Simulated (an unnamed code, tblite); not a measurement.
Cost and result up the ladder for AlH2(iPr) (C3H9Al) (13 atoms). Total charge 0; singlet. Geometry: r2SCAN-D4/def2-SVP.

Cartesian coordinates in Å:
```
Al -0.335 1.716 0.770
H 0.561 2.243 1.979
H -1.651 2.520 0.361
C 0.229 0.125 -0.257
C -0.908 -0.557 -1.032
C 1.044 -0.887 0.562
H 0.921 0.567 -1.011
H -1.463 0.148 -1.671
H -1.641 -1.022 -0.350
H -0.526 -1.364 -1.685
H 1.445 -1.695 -0.077
H 1.899 -0.419 1.077
H 0.425 -1.375 1.336
```

The unnamed code on 4 threads of Intel Xeon 6975P-C on a shared host; xTB runs through tblite. Times are rough, summed over both states, and most runs start from the orbitals of an earlier one. PBE0-D4/def2-TZVP serves as the yardstick here, not as an exact answer. The other state is a doublet.

The xTB rows come from tblite.

Raw xTB energies of ions are shifted by several eV.

| level | functions | wall time | vertical IE (eV) | difference from PBE0-D4/def2-TZVP (eV) |
| --- | --- | --- | --- | --- |
| GFN2-xTB | 30 | – | 13.00 | 3.82 |
| GFN1-xTB | 39 | – | 13.85 | 4.66 |
| PBE-D4/def2-TZVP (with forces) | 184 | 2.5 s | 8.98 | -0.20 |
| PBE0-D4/def2-TZVP | 184 | 3 s | 9.18 | 0.00 |
| r2SCAN-D4/def2-TZVP | 184 | 3.7 s | 9.02 | -0.16 |
